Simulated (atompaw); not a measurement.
# Pseudopotential generation for zirconium: PAW (atompaw), PBE, scalar-relativistic.

zirconium (Zr), PAW, made with atompaw 4.2.0.5 (PBE, scalar-relativistic). Core [Ar] 3d10, reference 4s2 4p6 4d2 5s2 5p0. Waves: 4s (bound); 5s (bound); 4p (bound); 5p (bound, empty); 4d (bound); 4d channel at 3.85 Ry; 4f channel at 0.1 Ry; 4f channel at 1.8 Ry. Local part: bessel scheme, radius 2.40 bohr. Core correction: smooth core density matched at 2.90 bohr. Augmentation charge: sinc compensation charge, radius 2.25 bohr; PAW radius 2.90 bohr; waves and projectors: bloechl.

All-electron outer shells of the reference configuration (PBE, scalar-relativistic, ld1.x):

| shell | level (eV) | outermost node (bohr) | outermost maximum (bohr) |
| --- | --- | --- | --- |
| 3p | -317.66 | 0.18 | 0.40 |
| 3d | -174.71 | – | 0.35 |
| 4s | -54.50 | 0.55 | 1.08 |
| 4p | -32.46 | 0.56 | 1.17 |
| 5s | -4.44 | 1.47 | 3.15 |
| 4d | -3.60 | 0.58 | 1.59 |
| 5p | -1.47 | 1.70 | 4.15 |

Calculated quality:

* Cutoffs needed: 21 Ry and 25 Ry (the cutoffs (Ry, on a coarse ladder) from which the occupation-weighted sum of valence levels, in a spherical-Bessel basis at the reference potential, stays within 10 and 1 mRy of its value at 400 Ry)
* Ghost test: no extra level below or beside the all-electron valence levels (s, p, d, f tested) (spherical-Bessel basis up to 400 Ry, 20 bohr box)
* Lowest eigenvalue of the overlap operator: 0.17 (f channel)
* Overlap eigenvalues printed by atompaw (projector basis): 0.282, 0.574, 0.617, 1.84, 2.96, 4.41, 5.37, 9.42
* Share of each valence orbital outside the PAW sphere: 4s 0 %, 5s 71 %, 4p 1 %, 5p 90 %, 4d 24 %

Generation and tests took about 6.7 s on one core of a shared server CPU.
